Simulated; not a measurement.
The numbers below are computed, except where a source is named.
Species: Db3+. Configuration: [Rn] 5f14 6d2 (the NIST ground configuration).

Level of theory: scalar-relativistic Kohn-Sham, r2SCAN, spin-polarised, spherical densities, finite nucleus; open shells are filled with parallel spins first (spin-orbit coupling, left out, can overturn this in heavy ions); meta-GGA in the generalised Kohn-Sham scheme; Fermi nuclear charge, rms radius 5.96 fm (estimated from 0.836 A^(1/3) + 0.57 fm) (a radial shooting solver on a logarithmic mesh with Libxc functionals).

Energy parts (hartree):
total: -39451.3952
kinetic: 49659.7542
electron-nucleus: -102758.6331
Hartree: 14250.0112
exchange-correlation: -602.5275

Orbitals (lengths in bohr, moments of r in powers of bohr; <r^-3> diverges for s and p1/2):
1s down: occ. 1; eigenvalue (hartree) -5946.866; <r> 0.01105; <r^2> 0.0001756; <r^4> 9.320e-08
1s up: occ. 1; eigenvalue (hartree) -5946.865; <r> 0.01105; <r^2> 0.0001756; <r^4> 9.320e-08
2s up: occ. 1; eigenvalue (hartree) -1176.009; <r> 0.04633; <r^2> 0.002574; <r^4> 0.00001185
2s down: occ. 1; eigenvalue (hartree) -1176.007; <r> 0.04633; <r^2> 0.002574; <r^4> 0.00001185
2p up: occ. 3; eigenvalue (hartree) -921.7822; <r> 0.04520; <r^2> 0.002515; <r^-3> 85420; <r^4> 0.00001277
2p down: occ. 3; eigenvalue (hartree) -921.7800; <r> 0.04520; <r^2> 0.002515; <r^-3> 85420; <r^4> 0.00001277
3s down: occ. 1; eigenvalue (hartree) -310.5050; <r> 0.1202; <r^2> 0.01659; <r^4> 0.0004174
3s up: occ. 1; eigenvalue (hartree) -310.5048; <r> 0.1202; <r^2> 0.01659; <r^4> 0.0004174
3p down: occ. 3; eigenvalue (hartree) -241.7605; <r> 0.1278; <r^2> 0.01900; <r^-3> 21900; <r^4> 0.0005657
3p up: occ. 3; eigenvalue (hartree) -241.7604; <r> 0.1278; <r^2> 0.01900; <r^-3> 21900; <r^4> 0.0005657
3d up: occ. 5; eigenvalue (hartree) -193.9805; <r> 0.1173; <r^2> 0.01608; <r^-3> 2101; <r^4> 0.0004489
3d down: occ. 5; eigenvalue (hartree) -193.9794; <r> 0.1173; <r^2> 0.01608; <r^-3> 2101; <r^4> 0.0004489
4s up: occ. 1; eigenvalue (hartree) -86.21337; <r> 0.2571; <r^2> 0.07460; <r^4> 0.007923
4s down: occ. 1; eigenvalue (hartree) -86.21209; <r> 0.2571; <r^2> 0.07460; <r^4> 0.007924
4p up: occ. 3; eigenvalue (hartree) -63.84730; <r> 0.2832; <r^2> 0.09102; <r^-3> 6172; <r^4> 0.01199
4p down: occ. 3; eigenvalue (hartree) -63.84646; <r> 0.2832; <r^2> 0.09102; <r^-3> 6171; <r^4> 0.01199
4d up: occ. 5; eigenvalue (hartree) -45.54906; <r> 0.2925; <r^2> 0.09830; <r^-3> 553.7; <r^4> 0.01467
4d down: occ. 5; eigenvalue (hartree) -45.54777; <r> 0.2925; <r^2> 0.09830; <r^-3> 553.7; <r^4> 0.01467
4f up: occ. 7; eigenvalue (hartree) -27.68396; <r> 0.2806; <r^2> 0.09110; <r^-3> 128.7; <r^4> 0.01417
4f down: occ. 7; eigenvalue (hartree) -27.68271; <r> 0.2806; <r^2> 0.09109; <r^-3> 128.7; <r^4> 0.01417
5s up: occ. 1; eigenvalue (hartree) -21.45943; <r> 0.5173; <r^2> 0.2990; <r^4> 0.1243
5s down: occ. 1; eigenvalue (hartree) -21.45504; <r> 0.5173; <r^2> 0.2991; <r^4> 0.1244
5p up: occ. 3; eigenvalue (hartree) -14.22784; <r> 0.5904; <r^2> 0.3910; <r^-3> 1638; <r^4> 0.2163
5p down: occ. 3; eigenvalue (hartree) -14.22476; <r> 0.5905; <r^2> 0.3911; <r^-3> 1638; <r^4> 0.2165
5d up: occ. 5; eigenvalue (hartree) -7.78699; <r> 0.6751; <r^2> 0.5170; <r^-3> 126.6; <r^4> 0.3987
5d down: occ. 5; eigenvalue (hartree) -7.78501; <r> 0.6750; <r^2> 0.5169; <r^-3> 126.5; <r^4> 0.3980
6s up: occ. 1; eigenvalue (hartree) -4.14226; <r> 1.116; <r^2> 1.390; <r^4> 2.764
6s down: occ. 1; eigenvalue (hartree) -4.12434; <r> 1.110; <r^2> 1.374; <r^4> 2.691
6p up: occ. 3; eigenvalue (hartree) -2.40093; <r> 1.402; <r^2> 2.206; <r^-3> 266.4; <r^4> 7.162
6p down: occ. 3; eigenvalue (hartree) -2.35375; <r> 1.387; <r^2> 2.156; <r^-3> 275.5; <r^4> 6.819
5f up: occ. 7; eigenvalue (hartree) -1.88095; <r> 0.8972; <r^2> 0.9600; <r^-3> 18.06; <r^4> 1.750
5f down: occ. 7; eigenvalue (hartree) -1.87061; <r> 0.8902; <r^2> 0.9418; <r^-3> 18.24; <r^4> 1.656
6d up: occ. 2; eigenvalue (hartree) -1.02652; <r> 2.041; <r^2> 4.747; <r^-3> 11.03; <r^4> 35.77
6d down: occ. 0; eigenvalue (hartree) -0.94315; <r> 2.030; <r^2> 4.717; <r^-3> 11.56; <r^4> 36.08

The highest occupied level is 6d up at -27.933 eV. The spin density at the nucleus is -79.74 e/bohr^3 (1s 0.11, 2s -4.74, 3s 2.49, 4s 4.31, 5s 1.21, 6s -83.13). The density falls to 0.001 e/bohr^3 at r = 3.57 bohr. The electron density at the nucleus is 2.136e+07 e/bohr^3 (large components only). Spin moment in Bohr magnetons: 2. For comparison, the ionisation energy in NIST's Atomic Spectra Database is 33 eV (theoretical). In exact Kohn-Sham theory the highest level is minus the ionisation energy, but local and semilocal functionals leave it too shallow, through self-interaction and a potential that decays too fast; potentials with the right tail come closer.

Cost: the calculation behind this took 0.32 s (wall time) on one thread (processor not recorded).
